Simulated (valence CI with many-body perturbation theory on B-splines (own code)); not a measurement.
**Forbidden lines of Mc34+**

Computed by valence CI with perturbative core correlation (CI+MBPT): three valence electrons over a frozen Dirac-Fock core [Xe] 4f14 5d10, radial functions for each j: 7 s, 7 p, 7 d, 7 f, 4 g, 2 h, with the one-electron correlation potential Σ1 (screened to all orders), the two-electron term Σ2, the three-electron term Σ3, Breit, model QED; selected single and double excitations, second order for the rest, scaled by the run's own slope (own B-spline code, finite nucleus).

No measured spectrum was set against this ion. As an estimate, large intervals hold to a few tenths of a per cent, small ones and those within an open d or f shell to about a per cent. Excitations out of the core, of the other parity, are not computed and may begin above about 173 eV (a cautious bound); beyond it only levels of the ground parity were kept, without lifetimes. The start configuration was taken from a lighter ion of the sequence.

Lines 1 to 50 of 120 in falling wavelength, among levels below 1392500 cm⁻¹, chosen from the decays that carry over 1 % of a level's rate. Wavelengths and rates use the calculated energies. Electric multipoles are in the length gauge, E1 and E2 with the static RPA response of the core. Weak lines are less certain than strong ones. Lines between different terms over intervals too small for the method are left out, as are lines whose strength nearly cancels. Where a level lies close to another of its J and parity, the split of strength between their lines is uncertain.

Levels are named by their leading jj configuration (3d3/2^4 stands for four electrons in 3d with j = 3/2), which in mixed levels can hold well under half, so a name can repeat and another be missing. Letters in brackets count levels of one name in rising energy.

```tsv
λ vac (Å)	Upper	Lower	Type	A (s⁻¹)	Branch %
9788	(5f5/2^2 5f7/2) J=9/2 [b]	(5f5/2^2 5f7/2) J=11/2 [b]	M1	7.17e+00	1.6
7942	(5f5/2^2 5f7/2) J=7/2 [a]	(5f5/2^2 5f7/2) J=9/2 [a]	M1	2.84e+01	1.2
6884	(5f5/2^2 5f7/2) J=15/2	(5f5/2^2 5f7/2) J=13/2	M1	2.47e+01	100.0
5190	(5f5/2^3) J=5/2	(5f5/2^3) J=3/2	M1	4.17e+00	85.6
4633	(5f5/2^2 5f7/2) J=9/2 [b]	(5f5/2^2 5f7/2) J=7/2 [b]	M1	1.26e+02	27.7
4336	(5f5/2^2 5f7/2) J=1/2	(5f5/2^2 5f7/2) J=3/2 [a]	M1	8.52e+01	1.3
4305	(5f5/2^2 5f7/2) J=3/2 [b]	(5f5/2^2 5f7/2) J=3/2 [a]	M1	1.02e+02	3.2
4184	(5f5/2^2 5f7/2) J=3/2 [b]	(5f5/2^2 5f7/2) J=5/2 [a]	M1	3.68e+01	1.2
3985	(5f5/2^2 5f7/2) J=11/2 [b]	(5f5/2^2 5f7/2) J=13/2	M1	2.42e+01	4.3
3722	(5f5/2^2 5f7/2) J=13/2	(5f5/2^2 5f7/2) J=11/2 [a]	M1	2.85e+02	99.3
3393	(5f5/2 5f7/2^2) J=17/2	(5f5/2 5f7/2^2) J=15/2	M1	1.34e+02	2.3
2759	(5f5/2^2 5f7/2) J=11/2 [b]	(5f5/2^2 5f7/2) J=9/2 [a]	M1	7.75e+01	13.7
2550	(5f5/2 5f7/2^2) J=9/2 [c]	(5f5/2 5f7/2^2) J=9/2 [b]	M1	9.01e+01	1.1
2413	(5f5/2^2 5f7/2) J=7/2 [c]	(5f5/2^2 5f7/2) J=9/2 [b]	M1	8.22e+01	1.6
2227	(5f5/2 5f7/2^2) J=13/2 [b]	(5f5/2 5f7/2^2) J=13/2 [a]	M1	1.18e+02	1.8
2152	(5f5/2^2 5f7/2) J=9/2 [b]	(5f5/2^2 5f7/2) J=9/2 [a]	M1	1.33e+02	29.3
2090	(5f5/2^3) J=5/2	(5f5/2^3) J=9/2	E2	6.92e-01	14.2
1961	(5f5/2 5f7/2^2) J=7/2 [b]	(5f5/2^2 5f7/2) J=7/2 [c]	M1	1.49e+03	12.5
1924	(5f5/2^2 5f7/2) J=11/2 [b]	(5f5/2^2 5f7/2) J=11/2 [a]	M1	7.06e+01	12.5
1915	(5f5/2 5f7/2^2) J=9/2 [c]	(5f5/2 5f7/2^2) J=7/2 [a]	M1	1.43e+02	1.7
1826	(5f5/2^2 5f7/2) J=7/2 [c]	(5f5/2^2 5f7/2) J=5/2 [b]	M1	8.83e+02	17.0
1783	(5f5/2^2 5f7/2) J=5/2 [a]	(5f5/2^3) J=5/2	M1	6.20e+02	8.1
1762	(5f5/2^2 5f7/2) J=3/2 [a]	(5f5/2^3) J=5/2	M1	3.67e+02	5.2
1723	(5f5/2 5f7/2^2) J=9/2 [c]	(5f5/2 5f7/2^2) J=9/2 [a]	M1	1.74e+02	2.0
1704	(5f5/2^2 5f7/2) J=7/2 [a]	(5f5/2^3) J=5/2	M1	2.58e+02	10.8
1675	(5f5/2 5f7/2^2) J=11/2 [a]	(5f5/2^2 5f7/2) J=11/2 [b]	M1	5.62e+02	5.0
1652	(5f5/2 5f7/2^2) J=9/2 [c]	(5f5/2^2 5f7/2) J=7/2 [c]	M1	5.81e+02	6.8
1621	(5f5/2 5f7/2^2) J=7/2 [c]	(5f5/2 5f7/2^2) J=7/2 [a]	M1	7.39e+02	3.2
1608	(5f5/2^2 5f7/2) J=9/2 [b]	(5f5/2^2 5f7/2) J=11/2 [a]	M1	2.03e+01	4.5
1593	(5f5/2 5f7/2^2) J=9/2 [b]	(5f5/2^2 5f7/2) J=9/2 [b]	M1	2.57e+03	16.0
1585	(5f5/2 5f7/2^2) J=7/2 [a]	(5f5/2^2 5f7/2) J=5/2 [b]	M1	3.63e+02	2.4
1555	(5f5/2 5f7/2^2) J=13/2 [a]	(5f5/2^2 5f7/2) J=13/2	M1	1.88e+03	8.2
1538	(5f5/2 5f7/2^2) J=3/2 [a]	(5f5/2^2 5f7/2) J=3/2 [b]	M1	2.88e+02	1.6
1521	(5f5/2 5f7/2^2) J=3/2 [a]	(5f5/2^2 5f7/2) J=5/2 [b]	M1	1.02e+03	5.7
1439	(5f5/2 5f7/2^2) J=15/2	(5f5/2^2 5f7/2) J=15/2	M1	4.50e+03	43.7
1429	(5f5/2 5f7/2^2) J=7/2 [c]	(5f5/2^2 5f7/2) J=7/2 [c]	M1	1.10e+03	4.8
1415	(5f5/2 5f7/2^2) J=11/2 [b]	(5f5/2^2 5f7/2) J=9/2 [b]	M1	1.92e+03	20.9
1409	(5f5/2^2 5f7/2) J=7/2 [b]	(5f5/2^3) J=5/2	M1	8.80e+03	98.0
1402	(5f5/2 5f7/2^2) J=7/2 [a]	(5f5/2^2 5f7/2) J=7/2 [b]	M1	1.55e+03	10.4
1338	(5f5/2 5f7/2^2) J=5/2 [a]	(5f5/2^2 5f7/2) J=3/2 [b]	M1	1.21e+03	10.5
1328	(5f5/2^2 5f7/2) J=7/2 [c]	(5f5/2^2 5f7/2) J=7/2 [a]	M1	5.50e+02	10.6
1327	(5f5/2^2 5f7/2) J=5/2 [a]	(5f5/2^3) J=3/2	M1	7.02e+03	91.8
1324	(5f5/2 5f7/2^2) J=5/2 [a]	(5f5/2^2 5f7/2) J=5/2 [b]	M1	1.16e+02	1.0
1315	(5f5/2^2 5f7/2) J=3/2 [a]	(5f5/2^3) J=3/2	M1	6.69e+03	94.8
1293	(5f7/2^3) J=9/2	(5f5/2 5f7/2^2) J=9/2 [b]	M1	1.50e+03	6.1
1286	(5f5/2 5f7/2 6s) J=11/2 [a]	(5f5/2^2 6s) J=9/2	M1	1.16e+04	4.7
1285	(5f5/2 5f7/2^2) J=9/2 [a]	(5f5/2^2 5f7/2) J=7/2 [a]	M1	4.35e+03	22.5
1283	(5f5/2^2 5f7/2) J=7/2 [c]	(5f5/2^2 5f7/2) J=5/2 [a]	M1	2.67e+03	51.3
1278	(5f5/2^2 5f7/2) J=11/2 [a]	(5f5/2^3) J=9/2	M1	1.42e+04	100.0
1271	(5f7/2^3) J=15/2	(5f5/2 5f7/2^2) J=15/2	M1	6.16e+03	26.1
```

The calculation behind this took 96 s on one thread of Intel Xeon at 2.3 GHz. The host was shared with other jobs.
